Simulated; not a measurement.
Reactions of `SC[SiH2]SS`.

Program: an electronic-structure code. Geometries: PBE0-D4/def2-TZVP. ΔE: electronic, gas phase. CBS: MP2 limit from def2 TZ/QZ plus the TZ coupled-cluster correction, frozen cores. This one scheme is used for every species. For Se outer-core shells are correlated without core-valence functions, which leaves a few kJ/mol of doubt a bond. Scalar relativity is left out up to krypton. One conformer a species, not always the lowest.

```tsv
reaction	CCSD(T)/CBS(def2) (kJ/mol)
`SC[SiH2]SS` + H₂O → `O[SiH2]SS` + CH₃SH	-100
`SC[SiH2]SS` + NH₃ → `N[SiH2]SS` + CH₃SH	-63
`SC[SiH2]SS` + H–F → `F[SiH2]CS` + `SS`	-76
`SC[SiH2]SS` + H₂Se → `SC[SiH2][SeH]` + `SS`	?
`SC[SiH2]SS` + `CCS` → `CCSCS` + `[SiH3]SS`	42
`SC[SiH2]SS` + H₂ → `[SiH3]CS` + `SS`	?
`SC[SiH2]SS` + H₂ → `C[SiH2]SS` + H₂S	-85
`SC[SiH2]SS` + H₂O → `O[SiH2]CS` + `SS`	-37
`SC[SiH2]SS` + CH₄ → `C[SiH2]SS` + CH₃SH	?
`SC[SiH2]SS` + H–F → `F[SiH2]SS` + CH₃SH	-137
```

Task: Fill in the missing values. (Estimate.)

Result: the program gave: `SC[SiH2]SS` + H₂Se → `SC[SiH2][SeH]` + `SS`: -4.8 kJ/mol; `SC[SiH2]SS` + H₂ → `[SiH3]CS` + `SS`: +39.2 kJ/mol; `SC[SiH2]SS` + CH₄ → `C[SiH2]SS` + CH₃SH: -3.8 kJ/mol.

Largest T1 diagnostic: 0.012, for `O[SiH2]SS`.

Wall times of runs on species here (2 to 13 atoms): PBE0-D4/def2-TZVP relaxation (21 runs), 0.15 to 75 s each; PBE0-D4/def2-TZVP vibrational analysis (19 runs), 0.15 s to 3.6 min each. They ran on 2 to 4 threads of various AMD EPYC, Arm Neoverse and Intel Xeon processors (where recorded). Some hosts were shared, and the program was a development build.
